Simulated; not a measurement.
Results of a calculation; reference values are marked as such.
All-electron atom: No I in [Hg] 5f14 6p5 7s2 6d1 (not the ground configuration).

Code: a radial shooting solver on a logarithmic mesh with Libxc functionals. Model: non-relativistic Kohn-Sham, r2SCAN, spin-polarised, spherical densities, point nucleus; open shells are filled with parallel spins first (spin-orbit coupling, left out, can overturn this in heavy ions); meta-GGA in the generalised Kohn-Sham scheme; relativity is left out, which matters for an element this heavy.

Energy parts (Ry):
part                        energy
total                  -65588.5552
kinetic                 65576.6191
electron-nucleus      -155682.3000
Hartree                 25551.6546
exchange-correlation    -1034.5288

Orbitals (lengths in bohr, moments of r in powers of bohr):
orbital,occ.,eigenvalue (Ry),<1/r>,<r^4>
1s up,1,-9155.943,101.4,2.164e-07
1s down,1,-9155.938,101.4,2.164e-07
2s up,1,-1623.668,24.17,0.00003328
2s down,1,-1623.666,24.17,0.00003328
2p up,3,-1575.885,24.21,0.00002051
2p down,3,-1575.881,24.21,0.00002051
3s up,1,-423.5174,9.616,0.001036
3s down,1,-423.5180,9.616,0.001036
3p up,3,-399.6529,9.579,0.0008893
3p down,3,-399.6521,9.579,0.0008893
3d up,5,-355.1058,9.536,0.0005557
3d down,5,-355.1036,9.536,0.0005557
4s up,1,-112.6466,4.456,0.01842
4s down,1,-112.6437,4.455,0.01842
4p up,3,-101.1659,4.380,0.01856
4p down,3,-101.1622,4.380,0.01855
4d up,5,-79.68636,4.239,0.01829
4d down,5,-79.68214,4.239,0.01829
4f up,7,-49.69768,4.035,0.01620
4f down,7,-49.69403,4.035,0.01620
5s up,1,-24.72462,2.118,0.2975
5s down,1,-24.71697,2.117,0.2973
5p up,3,-19.96913,2.029,0.3488
5p down,3,-19.96195,2.029,0.3484
5d up,5,-11.49633,1.833,0.5250
5d down,5,-11.48800,1.834,0.5221
5f up,7,-1.40972,1.368,2.600
5f down,7,-1.38075,1.377,2.462
6s up,1,-3.29017,0.8666,8.745
6s down,1,-3.17176,0.8725,8.580
6p up,3,-1.99840,0.7640,15.02
6p down,2,-1.87376,0.7677,15.04
6d up,1,-0.26024,0.4735,169.4
6d down,0,-0.17038,0.4373,297.3
7s up,1,-0.29158,0.2858,654.9
7s down,1,-0.26591,0.2699,815.0
7p up,0,-0.10449,0.2277,1825
7p down,0,-0.10050,0.2141,1958

The highest occupied level is 6d up at -3.541 eV. The spin density at the nucleus is 0.016 e/bohr^3 (1s -0.202, 2s 0.008, 3s 0.086, 4s 0.115, 5s 0.498, 6s -2.277, 7s 1.788). Summed over all electrons, <r^2> = 102.6 bohr^2, which gives a Langevin (diamagnetic) susceptibility term of -81.3 x 10^-6 cm^3/mol. Spin moment in Bohr magnetons: 2. The density falls to 0.001 e/bohr^3 at r = 5.44 bohr. The electron density at the nucleus is 7.685e+05 e/bohr^3. Virial ratio -V/T = 2.00018.

Run time: the calculation behind this took 0.3 s of wall time on one thread (processor not recorded).
